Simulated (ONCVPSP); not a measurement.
## Pa (Z = 91): excitation energies, all-electron against ONCV

- Element: protactinium (Pa)
- Generator: ONCVPSP 4.0.1
- Type: optimised norm-conserving Vanderbilt (ONCV)
- Functional: PBE
- Relativity: scalar-relativistic
- Frozen core: [Xe] 4f14 5d10
- Valence charge: 13
- Reference configuration: 5f2 6s2 6p6 6d1 7s1.5 (charge +0.5)
- Partial waves: 6s+7s: rc 2.25 bohr, ncon 4, nbas 9, qcut 5.7 1/bohr, 2 projectors; 6p: rc 3.15 bohr, ncon 3, nbas 7, qcut 5.1 1/bohr, 1 projector; 6d: rc 3.00 bohr, ncon 4, nbas 8, qcut 3.4 1/bohr, 2 projectors, debl 1.1 Ha; 5f: rc 2.00 bohr, ncon 4, nbas 8, qcut 9.7 1/bohr, 2 projectors, debl 0.5 Ha
- Local potential: polynomial inside 1.65 bohr (lpopt 5, dvloc0 0 Ha)
- Core correction: Teter function fitted to the true core (icmod 2), fcfact 0.4

Energies are relative to the spin-unpolarised reference configuration 5f2 6s2 6p6 6d1 7s1.5; without spin polarisation the order of configurations can differ from experiment.

| valence configuration | charge | ΔE all-electron (eV) | error AE − PS (meV) |
| --- | --- | --- | --- |
| 5f2 6s2 6p6 6d1 7s2 | 0 | -2.674 | +1.6 |
| 5f2 6s2 6p6 6d1 7s1 | +1 | 3.915 | -2.0 |
| 5f2 6s2 6p6 6d1 7s0 | +2 | 15.740 | -6.6 |
| 5f2 6s2 6p6 6d0 7s2 | +1 | 2.708 | -5.7 |

Levels in the configuration 5f2 6s2 6p6 6d1 7s1:

```tsv
level	all-electron (eV)	pseudo (eV)
5f	-8.259	-8.262
6s	-51.638	-51.640
6p	-28.358	-28.357
6d	-7.814	-7.812
7s	-9.123	-9.122
```

Note: no bound ghost flagged; GHOST(+) flagged for s at 14.5 eV.

Cost: the ONCVPSP run behind this took 9.8 s of wall time on one thread (processor not recorded).
